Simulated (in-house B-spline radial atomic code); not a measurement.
Whole-atom quantities along the 5-electron series, configuration 1s2 2s2 2p1/2(1). Breit and QED terms are first order and not part of the total energy; the density at the nucleus is averaged over the nuclear charge. Computed with an all-electron radial atomic-structure program (B-spline basis): Dirac-Hartree-Fock, jj configuration that fills j = l - 1/2 first, finite nuclei.

| ion | Z | E/Z² (Eh) | Σ<r²> (bohr²) | n(0)/Z³ (bohr⁻³) | Lamb diamagnetic shielding (ppm) | repulsion over attraction | Breit energy (eV) | self-energy (eV) | vacuum polarisation (eV) |
| --- | --- | --- | --- | --- | --- | --- | --- | --- | --- |
| Sm57+ | 62 | -1.418 | 0.028635 | 2.0661 | 3363.46 | 0.013219 | 128.77 | 186.54 | -29.276 |
| Eu58+ | 63 | -1.4216 | 0.027557 | 2.1337 | 3433.51 | 0.012999 | 135.57 | 197.49 | -31.462 |
| Gd59+ | 64 | -1.4252 | 0.026531 | 2.2027 | 3504.48 | 0.012786 | 142.63 | 208.94 | -33.786 |
| Tb60+ | 65 | -1.4289 | 0.025552 | 2.2915 | 3576.47 | 0.012578 | 149.96 | 220.9 | -36.265 |
| Dy61+ | 66 | -1.4327 | 0.02462 | 2.3533 | 3649.34 | 0.012377 | 157.56 | 233.39 | -38.88 |
| Ho62+ | 67 | -1.4365 | 0.02373 | 2.4408 | 3723.33 | 0.012181 | 165.44 | 246.43 | -41.672 |
| Er63+ | 68 | -1.4403 | 0.02288 | 2.5233 | 3798.35 | 0.01199 | 173.61 | 260.04 | -44.631 |
| Tm64+ | 69 | -1.4443 | 0.022067 | 2.6207 | 3874.53 | 0.011805 | 182.07 | 274.24 | -47.782 |
| Yb65+ | 70 | -1.4483 | 0.02129 | 2.7059 | 3951.79 | 0.011624 | 190.84 | 289.06 | -51.112 |
| Lu66+ | 71 | -1.4524 | 0.020547 | 2.799 | 4030.26 | 0.011449 | 199.91 | 304.53 | -54.649 |
| Hf67+ | 72 | -1.4565 | 0.019835 | 2.9109 | 4110.05 | 0.011277 | 209.32 | 320.65 | -58.417 |
| Ta68+ | 73 | -1.4608 | 0.019153 | 3.0239 | 4191.11 | 0.01111 | 219.05 | 337.48 | -62.411 |
| W69+ | 74 | -1.4651 | 0.018499 | 3.1407 | 4273.51 | 0.010947 | 229.12 | 355.03 | -66.648 |
| Re70+ | 75 | -1.4695 | 0.017871 | 3.2659 | 4357.33 | 0.010788 | 239.54 | 373.32 | -71.145 |
| Os71+ | 76 | -1.474 | 0.017269 | 3.389 | 4442.55 | 0.010633 | 250.31 | 392.4 | -75.906 |
| Ir72+ | 77 | -1.4786 | 0.01669 | 3.5309 | 4529.37 | 0.010481 | 261.46 | 412.29 | -80.974 |
| Pt73+ | 78 | -1.4832 | 0.016135 | 3.6721 | 4617.71 | 0.010333 | 272.98 | 433.01 | -86.339 |
| Au74+ | 79 | -1.488 | 0.0156 | 3.8246 | 4707.73 | 0.010188 | 284.9 | 454.62 | -92.038 |
| Hg75+ | 80 | -1.4929 | 0.015086 | 3.9802 | 4799.42 | 0.010046 | 297.22 | 477.15 | -98.076 |
| Tl76+ | 81 | -1.4978 | 0.014591 | 4.1494 | 4892.94 | 0.0099072 | 309.95 | 500.64 | -104.49 |
| Pb77+ | 82 | -1.5029 | 0.014115 | 4.323 | 4988.29 | 0.0097715 | 323.1 | 525.12 | -111.29 |
| Bi78+ | 83 | -1.5081 | 0.013656 | 4.5081 | 5085.59 | 0.0096385 | 336.7 | 550.64 | -118.51 |
| Po79+ | 84 | -1.5134 | 0.013213 | 4.6948 | 5184.85 | 0.0095084 | 350.75 | 577.24 | -126.16 |
| At80+ | 85 | -1.5188 | 0.012786 | 4.9185 | 5286.43 | 0.0093805 | 365.27 | 604.95 | -134.33 |
| Rn81+ | 86 | -1.5243 | 0.012375 | 5.0786 | 5389.62 | 0.009256 | 380.23 | 633.83 | -142.84 |

Task: With what power of Z does the column «self-energy (eV)» change over this range?

Result: A fit of the logarithm of its size against log Z from Z = 62 to 86 has slope 3.73. One-loop self-energy scales as Z⁴F(Zα), where F varies slowly.

Time and hardware: 25 timed runs behind this took 0.09 to 0.14 s of wall time each (median 0.13 s), on one thread (processor not recorded).
